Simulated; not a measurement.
Reactions of CH7NOSi, SMILES `OCN[SiH3]`.

Computed with an electronic-structure code on PBE0-D4/def2-TZVP structures; ΔE is electronic, products minus reactants. CCSD(T)/CBS is the MP2 limit (def2-TZVPP, def2-QZVPP) plus CCSD(T) − MP2 in def2-TZVPP, frozen cores. This one scheme is used for every species, atoms too. DFT in def2-TZVPP. No spin–orbit coupling; open shells (•) take unrestricted orbitals. Spin–orbit coupling would lower the free atoms: a little for C, O, Si. Elements past krypton have def2 core potentials. Bonds to Ge, Te are less sure, by a few kJ/mol each and by 10 to 20 or more in all where they break to atoms, as the def2 sets lack core-valence functions. Scalar relativity is left out up to krypton. Each species was taken in one conformer, which may not be the lowest.

```tsv
reaction	CCSD(T)/CBS(def2) (kJ/mol)
`OCN[SiH3]` → `N[SiH2]CO`	-32
`OCN[SiH3]` → C• + 7 H• + N• + O• + Si•	3803
`OCN[SiH3]` + H₂ → `CN[SiH3]` + H₂O	-79
`OCN[SiH3]` → `CN[SiH2]O`	?
`OCN[SiH3]` + `CC(N)[SiH2]N` → `N[SiH2]C(N)[SiH3]` + `CNCO`	88
`OCN[SiH3]` → `C[SiH](N)O`	?
`OCN[SiH3]` → `CO[SiH2]N`	-153
`OCN[SiH3]` + `C=N` → `C=NCN[SiH3]` + H₂O	?
`OCN[SiH3]` → `[CH2]O`• + `[NH][SiH3]`•	413
`OCN[SiH3]` + `[GeH3][TeH]` → `OC[Te][GeH3]` + `N[SiH3]`	-11
```

Fill in the missing values. (Estimate.)

The program gave: `OCN[SiH3]` → `CN[SiH2]O`: -167.3 kJ/mol; `OCN[SiH3]` → `C[SiH](N)O`: -257.2 kJ/mol; `OCN[SiH3]` + `C=N` → `C=NCN[SiH3]` + H₂O: -26.0 kJ/mol.

Largest T1 diagnostic: 0.016, for `[CH2]O`•.

Wall times of runs on species here (2 to 15 atoms): PBE0-D4/def2-TZVPP single point (18 runs), 0.05 to 8.5 s each on 2 to 4 threads, plus one NVIDIA H100 GPU for one of the runs; PBE0-D4/def2-TZVP vibrational analysis (13 runs), 0.15 s to 3.1 min each on 2 to 4 threads. They ran on various AMD EPYC and Arm Neoverse processors (where recorded). Some hosts and some GPUs were shared, so the times are rough. The program was a development build.
